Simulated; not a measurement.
Reactions of `CO[SiH](Br)OC`.

Isolated molecules relaxed with PBE0-D4/def2-TZVP; ΔE leaves out vibrations. CCSD(T)/CBS adds triple-zeta CCSD(T) − MP2 to the extrapolated MP2 energy (def2 sets, frozen cores). This one scheme is used for every species, atoms too. Functionals use def2-TZVPP. B3LYP here is the variant with VWN-RPA as its local correlation; programs differ in this. No spin–orbit coupling; open shells (•) take unrestricted orbitals. Spin–orbit coupling would lower the free atoms: a little for C, O, Si; clearly for Br. Elements past krypton have def2 core potentials. Bonds to Br, I are less sure, by a few kJ/mol each and by 10 to 20 or more in all where they break to atoms, as the def2 sets lack core-valence functions. Scalar relativity is left out up to krypton. Each species was taken in one conformer, which may not be the lowest.

| reaction | B3LYP-D4 (kJ/mol) | ωB97M-V (kJ/mol) | MP2/CBS(def2) (kJ/mol) | CCSD(T)/CBS(def2) (kJ/mol) |
| --- | --- | --- | --- | --- |
| `CO[SiH](Br)OC` + `OCCO[SiH3]` → `CO[SiH](Br)O[SiH3]` + `COCCO` | -35 | -35 | -37 | -37 |
| `CO[SiH](Br)OC` + `O[SiH3]` → `CO[SiH](Br)O[SiH3]` + CH₃OH | -22 | -19 | -20 | -21 |
| `CO[SiH](Br)OC` + `N[SiH2]N` → `CN[SiH2]N` + `CO[SiH](O)Br` | -14 | -17 | -19 | -17 |
| `CO[SiH](Br)OC` → Br• + 2 C• + 7 H• + 2 O• + Si• | 4900 | 4923 | 5029 | 4933 |
| `CO[SiH](Br)OC` → HBr + `CO[Si]OC` | 235 | 240 | 271 | 253 |
| `CO[SiH](Br)OC` + `C#C` → `C#C[SiH](OC)OC` + HBr | 59 | 63 | 67 | 63 |
| `CO[SiH](Br)OC` + `NBCl` → `CO[SiH](N)Br` + `COBCl` | 36 | 35 | 36 | 35 |
| `CO[SiH](Br)OC` + HCl → `CO[SiH](Cl)OC` + HBr | -6 | -6 | -1 | -3 |
| `CO[SiH](Br)OC` + `C1=COCC1` → `CC1=CCCO1` + `CO[SiH](O)Br` | -78 | -83 | -91 | -84 |
| `CO[SiH](Br)OC` + HI → `CO[SiH](I)OC` + HBr | 6 | 8 | 1 | 5 |

Largest T1 diagnostic: 0.014, for `CO[Si]OC`.

Wall-clock times of runs on species here (2 to 15 atoms): PBE0-D4/def2-TZVPP single point (22 runs), 0.2 to 14 s each on 2 to 4 threads, plus one NVIDIA H100 GPU for 5 of the runs; PBE0-D4/def2-TZVP vibrational analysis (13 runs), 1.5 s to 4.5 min each on 2 to 4 threads. They ran on various AMD EPYC and Arm Neoverse processors (where recorded). Some hosts and some GPUs were shared with other jobs. The program was a development build.
